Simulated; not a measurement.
A nudged elastic band was laid between two geometries of CH3NOSi (7 atoms, charge 0, multiplicity 1).

The calculation used an electronic-structure code, UKS PBE-D4/def2-SVP.

```json
{
 "movable images": "7",
 "climbing image": "yes",
 "spring": "5.0 eV/Å²",
 "optimiser": "quadratic models (default)",
 "start path": "through a guess of the saddle point",
 "force threshold": "0.03 eV/Å",
 "iteration limit": "60",
 "end points": "relaxed"
}
```

Initial state:

```xyz
7
Properties=species:S:1:pos:R:3
N -1.104 -1.596 -0.416
C -0.316 -0.674 -0.062
O 0.768 -0.732 0.771
Si 0.572 0.930 0.188
H -1.825 -1.234 -1.056
H 0.215 1.909 1.264
H 1.691 1.397 -0.690
```

Final state:

```xyz
7
Properties=species:S:1:pos:R:3
N -1.176 -1.332 -0.204
C -0.392 -0.342 -0.082
O 0.876 -0.532 0.396
Si 2.108 0.624 0.643
H -2.080 -1.002 -0.576
H -0.601 0.730 -0.324
H 1.264 1.854 0.146
```

Q: Which bonds break or form, and what moves?

A: Bonds broken: C2–Si4, Si4–H6. Bonds formed: C2–H6.

Q: Give the energies along the band, and the barrier.

A: The run converged. The highest image is number 2 of 0 to 8, 95.3 kJ/mol above the first end and 99.8 kJ/mol above the last; the last end lies 4.5 kJ/mol below the first. The profile has 2 maxima (images 2, 4) with wells between them (image 3): this band takes more than one step, which may be the mechanism or a detour left from its start path. A vibrational analysis at the climbing image gives one clearly imaginary mode, 516i cm⁻¹: a first-order saddle point. The orbitals stay closed-shell, which can raise the energy where a bond breaks towards radicals; this wasn't checked here.

```csv
image,path coordinate (Å),energy (kJ/mol),C2–Si4 (Å),Si4–H6 (Å),C2–H6 (Å)
0,0.00,0.0,1.85,1.50,2.95
1,0.59,33.1,1.81,1.48,2.72
2,1.18,95.3,2.04,1.50,2.47
3,1.88,71.9,2.69,1.56,2.46
4,2.58,74.2,2.74,1.56,2.33
5,3.28,70.8,2.30,1.69,1.44
6,3.97,48.6,2.52,2.40,1.13
7,4.67,1.2,2.75,2.86,1.12
8,5.37,-4.5,2.78,2.88,1.12
```

Q: What is the geometry of the highest image?

A: 
```xyz
7
Properties=species:S:1:pos:R:3
N -1.014 -1.392 -0.454
C -0.135 -0.645 0.047
O 0.872 -0.791 0.854
Si 0.976 1.006 0.515
H -1.671 -0.899 -1.074
H -0.289 1.596 1.065
H 1.261 1.125 -0.953
```

Run time: 6.4 min on 2 threads of Intel(R) Xeon(R) Platinum 8259CL CPU @ 2.50GHz (Skylake/Cascade Lake), with other jobs on the host, peak memory 0.21 GiB.
